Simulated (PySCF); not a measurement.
```xyz
17

O      2.0140    -1.5749     1.7452
S      1.7761    -1.2059     0.3558
O      2.1265    -2.1340    -0.7116
C      2.4549     0.4099     0.0191
C      1.4862     1.3000    -0.2278
C      0.1219     0.7516    -0.1655
C     -1.0857     1.4130    -0.3713
C     -2.2793     0.6934    -0.2621
C     -2.2721    -0.6668     0.0478
C     -1.0640    -1.3418     0.2567
C      0.1032    -0.6124     0.1441
H      3.5354     0.5506     0.0365
H      1.6703     2.3516    -0.4588
H     -1.0987     2.4782    -0.6143
H     -3.2314     1.2042    -0.4220
H     -3.2158    -1.2106     0.1283
H     -1.0416    -2.4062     0.4999
```

Charge 0, multiplicity 1.

Task: Give the Mulliken and meta-Löwdin atomic charges from PBE0-D3(BJ)/def2-TZVP // PBE0-D3(BJ)/def2-SVP (PySCF).

Result: 
```json
[
 {"atom": "O1", "Mulliken (e)": "-0.43", "meta-Löwdin (e)": "-0.80"},
 {"atom": "S2", "Mulliken (e)": "0.75", "meta-Löwdin (e)": "1.81"},
 {"atom": "O3", "Mulliken (e)": "-0.43", "meta-Löwdin (e)": "-0.80"},
 {"atom": "C4", "Mulliken (e)": "-0.12", "meta-Löwdin (e)": "-0.34"},
 {"atom": "C5", "Mulliken (e)": "-0.24", "meta-Löwdin (e)": "-0.09"},
 {"atom": "C6", "Mulliken (e)": "0.24", "meta-Löwdin (e)": "0.01"},
 {"atom": "C7", "Mulliken (e)": "-0.24", "meta-Löwdin (e)": "-0.12"},
 {"atom": "C8", "Mulliken (e)": "-0.07", "meta-Löwdin (e)": "-0.11"},
 {"atom": "C9", "Mulliken (e)": "-0.12", "meta-Löwdin (e)": "-0.11"},
 {"atom": "C10", "Mulliken (e)": "-0.16", "meta-Löwdin (e)": "-0.10"},
 {"atom": "C11", "Mulliken (e)": "-0.02", "meta-Löwdin (e)": "-0.21"},
 {"atom": "H12", "Mulliken (e)": "0.17", "meta-Löwdin (e)": "0.16"},
 {"atom": "H13", "Mulliken (e)": "0.15", "meta-Löwdin (e)": "0.14"},
 {"atom": "H14", "Mulliken (e)": "0.13", "meta-Löwdin (e)": "0.13"},
 {"atom": "H15", "Mulliken (e)": "0.13", "meta-Löwdin (e)": "0.13"},
 {"atom": "H16", "Mulliken (e)": "0.13", "meta-Löwdin (e)": "0.13"},
 {"atom": "H17", "Mulliken (e)": "0.15", "meta-Löwdin (e)": "0.14"}
]
```
